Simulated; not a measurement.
W+, 73 electrons, occupied as [Xe] 4f14 5d4 6s1 (the NIST ground configuration). Calculated with a radial shooting solver on a logarithmic mesh with Libxc functionals: scalar-relativistic Kohn-Sham, PBEsol, spin-polarised, spherical densities, point nucleus; open shells are filled with parallel spins first (spin-orbit coupling, left out, can overturn this in heavy ions).

Normalised radial functions P(r) = r R(r), r in bohr:

r	5p down
0.002278	0.0068
0.002652	0.0088
0.003087	0.0113
0.003594	0.0145
0.004184	0.0185
0.00487	0.0237
0.005625	0.0298
0.006548	0.0379
0.007623	0.0479
0.008874	0.0603
0.01033	0.0752
0.01203	0.0931
0.014	0.1139
0.0163	0.1377
0.01898	0.1637
0.02192	0.1896
0.02551	0.2162
0.0297	0.2393
0.03458	0.2550
0.04025	0.2583
0.04686	0.2434
0.05455	0.2052
0.06351	0.1399
0.07393	0.0476
0.08539	-0.0595
0.0994	-0.1803
0.1157	-0.2883
0.1347	-0.3566
0.1568	-0.3582
0.1826	-0.2752
0.2126	-0.1088
0.2474	0.1139
0.2881	0.3399
0.3327	0.4967
0.3873	0.5434
0.4509	0.4361
0.5249	0.1846
0.6111	-0.1598
0.7114	-0.5210
0.8281	-0.8211
0.9641	-1.0030
1.122	-1.0439
1.296	-0.9645
1.509	-0.7950
1.757	-0.5885
2.045	-0.3919
2.381	-0.2342
2.772	-0.1244
3.227	-0.0576
3.756	-0.0228
4.373	-0.0076
5.05	-0.0022
5.879	-0.0005
6.844	-0.0001
7.968	0.0000
9.276	0.0000

5p down: eigenvalue -49.191 eV, 3 radial nodes at r = 0.0790, 0.230, 0.571 bohr, <r> = 1.24 bohr, 90 % of the charge inside 1.81 bohr.

Time and hardware: the calculation behind this took 0.29 s of wall time on one thread (processor not recorded).
